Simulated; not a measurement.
Input:

```yaml
crystal:
  periodic: [false, false, false]
  atoms:
    - { symbol: Si, position_ang: [-0.7512, 0.884, -0.3739] }
    - { symbol: H, position_ang: [-0.8044, -0.9267, -0.8478] }
    - { symbol: F, position_ang: [-1.8847, 1.0383, -1.5147] }
    - { symbol: F, position_ang: [-1.6349, 0.7547, 0.9488] }
    - { symbol: H, position_ang: [-0.1398, 2.1845, -0.5438] }
    - { symbol: H, position_ang: [1.0393, -1.143, 0.4191] }
    - { symbol: "N", position_ang: [0.9895, 0.1765, 0.6139] }
    - { symbol: H, position_ang: [-0.2599, -1.6923, -0.5677] }
    - { symbol: F, position_ang: [0.691, -2.2078, -0.0291] }
    - { symbol: H, position_ang: [1.8514, 0.5905, 0.2894] }
    - { symbol: H, position_ang: [0.9037, 0.3413, 1.6057] }
basis:
  gaussian: { orbitals: def2-SVP }
hamiltonian:
  xc: b3lyp
  dispersion: d4
relax:
  f_tol: 0.15
  max_steps: 25
  restrain:
    - { distance: [0, 6], at: 3.12, k: 30.0 }
    - { distance: [5, 8], at: 2.18, k: 30.0 }
    - { distance: [7, 1], at: 1.92, k: 30.0 }
    - { distance: [0, 1], at: 1.42, k: 30.0 }
    - { distance: [5, 6], at: 1.02, k: 30.0 }
    - { distance: [7, 8], at: 0.88, k: 30.0 }
```

Run as:

```bash
$ dft run input.yaml --threads 2 --pin off --max-ram 3072MiB --backend cpu --events-out ev --progress --plain --runs-dir out
```

Hardware: 2 threads of Arm Neoverse V2, with other jobs on the host.

Problem. Roughly how long does this run take, and how much memory?

Solution. 49 s, with a peak of 0.22 GiB, for 23 ionic steps.
